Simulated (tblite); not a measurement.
C₄H₁₂FSi₂ (doublet state).
Cartesian coordinates in Å at the GFN2-xTB level; atoms count from 1:
```xyz
19
C4H12FSi2 angstrom
C     -0.3491   -0.8294   -1.3952
C     -0.7684   -0.0770   -0.2262
C     -2.1054   -0.5386    0.3418
C     -0.8236    1.4235   -0.4792
F      0.4064    1.9207   -0.8479
Si     0.6667   -0.4525    1.0670
Si     2.7539    0.1119    0.2659
H      0.2864   -0.3815   -2.1335
H     -0.6344   -1.8553   -1.5165
H     -2.9134   -0.3061   -0.3525
H     -2.0935   -1.6130    0.5010
H     -2.3177   -0.0525    1.2919
H     -1.5139    1.6681   -1.2957
H     -1.1183    1.9656    0.4256
H      0.2721    0.2388    2.3144
H      0.4574   -1.8776    1.3627
H      3.7532   -0.7134    0.9570
H      3.1063    1.5050    0.5385
H      2.9255   -0.1276   -1.1675
```

Computed geometry: GFN2-xTB, gas phase. This method treats the open shell by occupation alone, without spin polarisation.

Take the most abundant isotopes and a rigid rotor. The values belong to one conformer with, in the numbering `[CH2:1][C@:2]([CH3:3])([CH2:4][F:5])[SiH2:6][SiH3:7]`, H–C1–C2–C3 153° and -30°, C1–C2–C4–F5 -60°, C1–C2–Si6–Si7 56°.

Q: Give the principal moments of inertia and the rotational constants in GHz.

A: Ia = 216.87, Ib = 400.03, Ic = 490.77 u·Å²; 505379 MHz·u·Å²/I gives 2330, 1263 and 1030 MHz, that is A = 2.3303, B = 1.2634, C = 1.0298 GHz.

Q: Classify the top.

A: An asymmetric top; Ray's κ = -0.641.

Q: Is it planar, by Δ = Ic − Ia − Ib?

A: Not planar: Δ = Ic − Ia − Ib = -126.13 u·Å². For a rigid frame Δ = −2 Σ m c², so Σ m c² = 63.06 u·Å² lies off the ab plane: 20.20 from hydrogen and 42.87 from heavier atoms. The atom farthest from that plane is 2.22 Å away.

Q: Give the other two planar moments, Paa and Pbb, and the rms extents of the mass along the axes.

A: Paa = Σ m a² = (Ib + Ic − Ia)/2 = 336.96 and Pbb = Σ m b² = (Ia + Ic − Ib)/2 = 153.80 u·Å². With the mass M = 135.05 u, the rms extents √(P/M) along a, b and c are 1.58, 1.07, 0.68 Å.

Q: List the rotational levels J(Ka,Kc) to J = 5 (MHz).

A: Above 0(0,0):
J = 1: 1(0,1) 2293, 1(1,1) 3360, 1(1,0) 3594
J = 2: 2(0,2) 6845, 2(1,2) 7713, 2(1,1) 8414, 2(2,1) 11615, 2(2,0) 11649
J = 3: 3(0,3) 13592, 3(1,3) 14222, 3(1,2) 15620, 3(2,2) 18494, 3(2,1) 18661, 3(3,1) 24433, 3(3,0) 24436
J = 4: 4(0,4) 22458, 4(1,4) 22867, 4(1,3) 25181, 4(2,3) 27640, 4(2,2) 28113, 4(3,2) 33666, 4(3,1) 33688, 4(4,1) 41899, 4(4,0) 41899
J = 5: 5(0,5) 33387, 5(1,5) 33628, 5(1,4) 37046, 5(2,4) 39029, 5(2,3) 40037, 5(3,3) 45220, 5(3,2) 45306, 5(4,2) 53440, 5(4,1) 53443, 5(5,1) 64024, 5(5,0) 64024
Those of J = 1 are B + C, A + C and A + B.

Q: Estimate the classical rotational partition function at 10 K, 50 K and 298.15 K.

A: Point group C1, symmetry number σ = 1; q = (√π/σ)·√((kT/h)³/(ABC)), k/h = 20836.6 MHz/K: 3060 at 10 K, 34200 at 50 K, 498000 at 298.15 K.

For this open shell read J as N, the rotation without spin; fine and hyperfine splittings come on top. Its GFN2-xTB frequencies are all real (lowest 43 cm⁻¹). No vibrational averaging or centrifugal distortion is included, and the geometry carries the error of its method.

Wall-clock times with 19 atoms in the input: GFN2-xTB harmonic vibrations run, 0.79 s; GFN2-xTB geometry optimisation, 0.85 s. They ran on one thread of Arm Neoverse V1. The times give a sense of scale, and aren't a controlled comparison. The hosts were shared with other jobs, which can slow a run.
